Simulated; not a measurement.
Values are calculated unless marked as measured or tabulated.
The roentgenium anion Rg0.25-, configuration [Rn] 5f14 6d9.25 7s1 7p1 (fractional occupations, a model configuration).

Code: a radial shooting solver on a logarithmic mesh with Libxc functionals. Model: Dirac Kohn-Sham, LDA (Slater exchange, Perdew-Wang correlation), spin-unpolarised, spherical densities, finite nucleus; open shells are shared between the two j in proportion to 2j + 1; Fermi nuclear charge, rms radius 6.05 fm (estimated from 0.836 A^(1/3) + 0.57 fm).

Energy parts (hartree):
total: -46175.0350
kinetic: 65191.8770
electron-nucleus: -127239.7246
Hartree: 16540.6494
exchange-correlation: -667.8369

Orbitals (lengths in bohr, moments of r in powers of bohr):
orbital	occ.	eigenvalue (hartree)	<r^2>	<r>
1s1/2	2	-6856.747	0.0001458	0.01000
2s1/2	2	-1386.601	0.002073	0.04102
2p1/2	2	-1351.688	0.001337	0.03188
2p3/2	4	-973.6279	0.002485	0.04509
3s1/2	2	-370.2291	0.01368	0.1086
3p1/2	2	-352.8697	0.01194	0.1004
3p3/2	4	-261.7027	0.01791	0.1239
3d3/2	4	-234.0665	0.01311	0.1056
3d5/2	6	-218.2876	0.01463	0.1121
4s1/2	2	-104.8988	0.06162	0.2331
4p1/2	2	-96.37855	0.05973	0.2285
4p3/2	4	-70.50936	0.08395	0.2717
4d3/2	4	-57.12535	0.07978	0.2631
4d5/2	6	-52.90337	0.08670	0.2747
4f5/2	6	-35.31156	0.07450	0.2540
4f7/2	8	-34.07431	0.07754	0.2594
5s1/2	2	-26.78337	0.2390	0.4619
5p1/2	2	-22.98253	0.2480	0.4695
5p3/2	4	-15.60587	0.3462	0.5553
5d3/2	4	-10.04334	0.3930	0.5888
5d5/2	6	-8.99394	0.4284	0.6148
6s1/2	2	-4.66273	1.014	0.9536
6p1/2	2	-3.31704	1.167	1.021
5f5/2	6	-2.47579	0.6100	0.7233
5f7/2	8	-2.26119	0.6410	0.7411
6p3/2	4	-1.83569	1.788	1.262
6d3/2	3.7	-0.35120	3.464	1.722
7s1/2	1	-0.33573	7.176	2.513
6d5/2	5.55	-0.24521	4.190	1.884
7p1/2	0.333333	-0.10024	13.39	3.371
7p3/2	0.666667	-0.02290	35.03	5.362

The highest occupied level is 7p3/2 at -0.623 eV. The density falls to 0.001 e/bohr^3 at r = 4.69 bohr. Summed over all electrons, <r^2> = 100.6 bohr^2, which gives a Langevin (diamagnetic) susceptibility term of -79.7 x 10^-6 cm^3/mol. The electron density at the nucleus is 3.183e+07 e/bohr^3.

The run behind this needed 0.27 s (wall time) on one thread (processor not recorded).
